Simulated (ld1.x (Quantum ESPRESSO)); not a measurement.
Pu: what ld1.x (Quantum ESPRESSO) 7.5 does with a changed input

Command:

```bash
ld1.x < Pu.in > Pu.out
```

Input:

```
&input
   title='Pu', zed=94., rel=1, dft='PZ', iswitch=3,
   config='[Rn] 5f6 6d0 7s2 7p0',
   nld=4, rlderiv=2.85, eminld=-6.0, emaxld=5.0, deld=0.02
 /
 &inputp
   pseudotype=3, tm=.true., lloc=-1, rcloc=2.30,
   nlcc=.true., rcore=1.25,
   file_pseudopw='Pu.UPF', file_wfcaegen='ae.wfc', file_wfcncgen='nc.wfc', file_beta='beta', file_chi='chi', file_wfcusgen='us.wfc'
 /
8
6S  1  0   2.00   0.00  1.80  1.95  0.0
7S  2  0   2.00   0.00  1.80  1.95  0.0
6P  2  1   7.00   0.00  2.40  2.60  0.0
7P  3  1   0.00   0.00  2.40  2.60  0.0
6D  3  2   0.00   0.00  1.80  2.50  0.0
6D  3  2   0.00   0.55  1.80  2.50  0.0
5F  4  3   6.00   0.00  1.25  1.55  0.0
5F  4  3   0.00   2.65  1.25  1.55  0.0
 &test
   configts(1)='5f6 6s2 6p6 6d0 7s2 7p0'
 /
```

Output:

```
Program LD1 v.7.5

 %%%%%%%%%%%%%%%%%%%%%%%%%%%%%%%%%%%%%%%%%%%%%%%%%%%%%%%%%%%%%%%%%%%%%%%%%%%%%%
     Error in routine read_psconfig (3):
     occupations (l) wrong
 %%%%%%%%%%%%%%%%%%%%%%%%%%%%%%%%%%%%%%%%%%%%%%%%%%%%%%%%%%%%%%%%%%%%%%%%%%%%%%

     stopping ...
```

Q: This input was made by a single change from one that runs to its end. What was changed?

A: The change: occupation of 6P in the list raised by one against config. The program refuses the input: "read_psconfig: occupations (l) wrong".
